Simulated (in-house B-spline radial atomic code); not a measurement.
How numerical settings move a run on Fr III (Fr2+), [Xe] 4f14 5d10 6s2 6p5. Computed with a B-spline radial code for spherical atoms: Dirac-Kohn-Sham PBE0, spherical fractional occupations, Fermi nucleus of rms radius 5.6951 fm.

Command:
```bash
python run_scf.py task.json out
```
Settings of the sound reference run:
```
Z                87
electrons        85
configuration    [Xe] 4f14 5d10 6s2 6p5
hamiltonian      dirac
method           pbe0
spin_polarised   False
nucleus          fermi
rms_radius       5.6951
mass_number      223
atomic_mass      223.0197
speed_of_light   137.036
knot_spacing     0.22
spline_order     8
gauss_points     12
box_radius       22.22
max_iterations   70
damping          0.5
damped_steps     3
diis_vectors     10
tolerance        1e-08
start            Thomas-Fermi
```

Time taken, with all properties: 2.7 s on 1 thread of Arm Neoverse N1 (shared host).

It converges in 9 iterations to -24316.088135 hartree, with 6p3/2 at -26.4166 eV. The other runs change the listed settings, some to values that make no sense; their results aren't properties of the atom or ion. Radii are in bohr (the nuclear one in fm), a minus after a letter asks for a j subshell, and «unchanged» means within 1e-8 hartree. The run stops when the residual is below 10 × tolerance × max(1, Z/10), or a noise floor if that is larger, and the energy moves by less than 1e-8 × √|E| hartree; so very loose and very tight tolerances often act alike.

```tsv
changed settings	outcome
knot_spacing = 0.1	converged in 9 iterations, energy -6.83e-06 hartree from the reference, 6p3/2 level +4.2e-07 eV
electrons = 86, configuration = [Xe] 4f14 5d10 6s2 6p5 7p-1, max_iterations = 100	converged in 10 iterations to -24316.3458 hartree, a different physical problem (warning: 7p1/2 reaches the box edge)
max_iterations = 75, damped_steps = 0, diis_vectors = 4	converged in 8 iterations, energy unchanged, 6p3/2 level +3.6e-05 eV
knot_spacing = 0.1, gauss_points = 5, first_knot = 0.0345, max_iterations = 75	converged in 9 iterations, energy -2.02e+03 hartree from the reference, 6p3/2 level +1.9e-01 eV
method = tpss,tpss	stopped with error: meta-GGAs are not served with the Dirac Hamiltonian
knot_spacing = 1	converged in 9 iterations, energy +1.73e+02 hartree from the reference, 6p3/2 level -2.4e+00 eV (the program warns: 6p3/2 reaches the box edge; 3s1/2 reaches the box edge)
gauss_points = 5	converged in 9 iterations, energy -1.43e-06 hartree from the reference
knot_spacing = 2	converged in 8 iterations, energy +5.99e+03 hartree from the reference, 6p3/2 level +5.6e+00 eV (the program warns: 6p3/2 reaches the box edge; 1s1/2 reaches the box edge)
knot_spacing = 0.3	converged in 10 iterations, energy +1.08e-04 hartree from the reference, 6p3/2 level -5.0e-05 eV
knot_spacing = 0.1, first_knot = 0.000115, max_iterations = 50, damped_steps = 30, tolerance = 0.001	converged in 9 iterations, energy -3.50e-06 hartree from the reference, 6p3/2 level +2.2e-03 eV
gauss_points = 6	converged in 9 iterations, energy +4.90e-08 hartree from the reference
gauss_points = 4	converged in 9 iterations, energy +3.98e-05 hartree from the reference, 6p3/2 level +1.6e-06 eV
start = bare nucleus	converged in 11 iterations, energy unchanged, 6p3/2 level +3.9e-05 eV
gauss_points = 3	converged in 9 iterations, energy +1.16e-02 hartree from the reference, 6p3/2 level -1.4e-05 eV
electrons = 93, configuration = [Xe] 4f14 5d10 6s2 6p5 8s2 8p6, max_iterations = 60	converged in 15 iterations to -24315.4010 hartree, a different physical problem (warning: 8s1/2 has a positive eigenvalue: unbound, held by the box)
```

Question: What happens with knot_spacing = 0.55?

Answer: Converged in 9 iterations, energy +2.48e+00 hartree from the reference, 6p3/2 level +2.8e-02 eV (the program warns: 5s1/2 reaches the box edge; 5p1/2 reaches the box edge).

Question: What happens with knot_spacing = 0.4?

Answer: Converged in 10 iterations, energy +2.51e-02 hartree from the reference, 6p3/2 level +3.8e-04 eV.

Question: What happens with knot_spacing = 0.75?

Answer: Converged in 9 iterations, energy +4.53e+01 hartree from the reference, 6p3/2 level +9.5e-01 eV (the program warns: 6p3/2 reaches the box edge; 4s1/2 reaches the box edge).

Question: What happens with gauss_points = 16?

Answer: Converged in 9 iterations, energy unchanged.
